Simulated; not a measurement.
Values are calculated unless marked as measured or tabulated.
Fm1.125+, configuration [Hg] 5f12 6p(1/2: 2, 3/2: 3.875) 7s1 (fractional occupations, a model configuration).

Code: a radial shooting solver on a logarithmic mesh with Libxc functionals. Model: Dirac Kohn-Sham, BLYP, spin-unpolarised, spherical densities, point nucleus; open shells fill j = l - 1/2 first.

Energy parts (hartree):
total: -34924.3529
kinetic: 45302.3344
electron-nucleus: -92497.2816
Hartree: 12833.5086
exchange-correlation: -562.9144

Orbitals (lengths in bohr, moments of r in powers of bohr; r(90%) holds 90 % of the orbital's charge):
| orbital | occ. | eigenvalue (hartree) | <r^4> | <1/r> | r(90%) |
|---|---|---|---|---|---|
| 1s1/2 | 2 | -5239.946 | 1.230e-07 | 145.0 | 0.0224 |
| 2s1/2 | 2 | -1011.182 | 0.00001595 | 37.36 | 0.0787 |
| 2p1/2 | 2 | -976.9745 | 8.891e-06 | 37.16 | 0.0677 |
| 2p3/2 | 4 | -761.7060 | 0.00001968 | 25.12 | 0.0828 |
| 3s1/2 | 2 | -261.9525 | 0.0005673 | 13.41 | 0.191 |
| 3p1/2 | 2 | -246.5261 | 0.0004743 | 13.27 | 0.184 |
| 3p3/2 | 4 | -195.8375 | 0.0008437 | 10.07 | 0.212 |
| 3d3/2 | 4 | -172.4865 | 0.0005221 | 9.977 | 0.188 |
| 3d5/2 | 6 | -162.7683 | 0.0006114 | 9.396 | 0.196 |
| 4s1/2 | 2 | -70.00469 | 0.01106 | 5.744 | 0.399 |
| 4p1/2 | 2 | -62.91226 | 0.01105 | 5.619 | 0.400 |
| 4p3/2 | 4 | -49.15163 | 0.01839 | 4.523 | 0.454 |
| 4d3/2 | 4 | -38.21439 | 0.01837 | 4.351 | 0.456 |
| 4d5/2 | 6 | -35.77725 | 0.02100 | 4.146 | 0.471 |
| 4f5/2 | 6 | -21.36215 | 0.01955 | 3.908 | 0.464 |
| 4f7/2 | 8 | -20.68530 | 0.02082 | 3.831 | 0.472 |
| 5s1/2 | 2 | -16.27121 | 0.1803 | 2.605 | 0.799 |
| 5p1/2 | 2 | -13.35732 | 0.2088 | 2.488 | 0.830 |
| 5p3/2 | 4 | -9.79087 | 0.3533 | 2.067 | 0.946 |
| 5d3/2 | 4 | -5.59421 | 0.5459 | 1.847 | 1.06 |
| 5d5/2 | 6 | -5.06857 | 0.6373 | 1.764 | 1.10 |
| 6s1/2 | 2 | -2.49045 | 4.489 | 1.078 | 1.79 |
| 6p1/2 | 2 | -1.63118 | 7.415 | 0.9512 | 2.03 |
| 6p3/2 | 3.875 | -1.09120 | 16.11 | 0.7640 | 2.47 |
| 5f5/2 | 6 | -0.50923 | 5.296 | 1.229 | 1.77 |
| 5f7/2 | 6 | -0.43725 | 6.718 | 1.186 | 1.87 |
| 7s1/2 | 1 | -0.38912 | 261.8 | 0.3647 | 4.97 |

The highest occupied level is 7s1/2 at -10.589 eV. The density falls to 0.001 e/bohr^3 at r = 4.33 bohr.

Run time: the run behind this took 0.23 s on one thread (processor not recorded).
